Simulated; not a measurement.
Values are calculated unless marked as measured or tabulated.
Trend from Rf3+ to Hs3+: ionisation energy by Delta-SCF between NIST ground configurations, and size. Level of theory: Dirac Kohn-Sham, LDA (Slater exchange, Perdew-Wang correlation), spin-unpolarised, spherical densities, point nucleus; open shells fill j = l - 1/2 first (a radial shooting solver on a logarithmic mesh with Libxc functionals).

species,configuration,IE (eV),NIST (eV),kind,outermost,<r> outermost (bohr)
Rf3+,[Rn] 5f14 7s1,32.347,31.87,theory,7s1/2,2.69
Db3+,[Rn] 5f14 6d2,33.821,33,theory,6d3/2,2.01
Sg3+,[Rn] 5f14 6d3,35.738,35.5,semi-emp.,6d3/2,1.93
Bh3+,[Rn] 5f14 6d4,37.622,37.3,semi-emp.,6d3/2,1.86
Hs3+,[Rn] 5f14 6d4 7s1,38.084,37.7,semi-emp.,7s1/2,2.38

Reference values: NIST Atomic Spectra Database (exp. = measured, semi-emp. = semi-empirical, theory = theoretical value adopted there). Spin polarisation and multiplet splitting are left out, so open shells lie too high by an amount that depends on their filling.

Beside tabulated values, note that spin-unpolarised runs miss the spin-polarisation part of the exchange energy of open shells.

Timing: 10 timed runs behind this took 0.29 to 0.31 s of wall time each (median 0.31 s), on one thread (processor not recorded).
